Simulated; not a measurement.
RhCp(isoprene) (C10H13Rh), relaxed as a triplet with UKS PBE-D4/def2-SVP, starting from the PBE-D4/def2-SVP geometry of the neutral singlet. Force threshold 0.03 eV/Å.

In the def2 sets Rh takes a core potential; there is no spin–orbit coupling. At PBE-D4/def2-SVP a singlet of charge 0 lies 1.90 eV below the triplet, each at its own geometry.

Start:

Cartesian coordinates in Å:
```
Rh 0.4004 -0.0083 -0.1738
C 0.9787 1.5329 1.3708
C 1.7063 1.7637 0.1411
C 2.5330 0.6251 -0.1093
C 2.2972 -0.3267 0.9559
C 1.3674 0.2541 1.8831
H 0.2791 2.2348 1.8408
H 1.6432 2.6642 -0.4815
H 3.2216 0.4954 -0.9522
H 2.7885 -1.3018 1.0618
H 1.0067 -0.2091 2.8092
C -1.2283 0.6527 -1.3781
C -1.6599 -0.3892 -0.4740
C -2.7338 -0.2017 0.5635
C -0.9008 -1.6164 -0.5680
C 0.1770 -1.6461 -1.5221
H -1.6203 1.6671 -1.1917
H -2.5605 -0.8386 1.4543
H -2.7899 0.8551 0.8921
H -3.7283 -0.4693 0.1434
H -1.0660 -2.4174 0.1724
H 0.9047 -2.4702 -1.4401
H -1.0405 0.4351 -2.4435
H 0.0244 -1.2855 -2.5541
```

(1) Estimate the energy that the relaxation releases and the steps that it takes.

(2) Does the start keep its bonding and symmetry?

(3) Predict the relaxed structure.

## Answers

(1) 26.6 kcal/mol, in 17 steps; 31 s on 2 threads of AMD EPYC 7R13 on a shared host and a share (18 GiB) of an NVIDIA H100 80GB HBM3. No frequencies were taken in this run, so the end may be a saddle point.

(2) Bonds lost: Rh1–C16 (atoms count from 1).

(3) 
```csv
atom,x (Å),y (Å),z (Å)
Rh1,0.512,0.231,-0.333
C2,0.946,1.718,1.411
C3,1.828,1.940,0.300
C4,2.664,0.766,0.149
C5,2.249,-0.196,1.115
C6,1.164,0.381,1.874
H7,0.201,2.424,1.795
H8,1.922,2.872,-0.271
H9,3.476,0.642,-0.578
H10,2.678,-1.195,1.259
H11,0.633,-0.107,2.701
C12,-1.285,0.690,-1.412
C13,-1.525,-0.395,-0.523
C14,-2.463,-0.269,0.652
C15,-0.810,-1.654,-0.730
C16,-0.306,-2.174,-1.921
H17,-1.818,1.642,-1.257
H18,-2.114,-0.868,1.517
H19,-2.564,0.786,0.977
H20,-3.476,-0.637,0.380
H21,-0.802,-2.328,0.146
H22,0.210,-3.145,-1.924
H23,-0.959,0.504,-2.451
H24,-0.361,-1.627,-2.875
```
Bond lengths: 9 × C–C 1.39 to 1.51 Å; 8 × C–Rh 2.14 to 2.34 Å; 13 × C–H 1.10 to 1.11 Å.
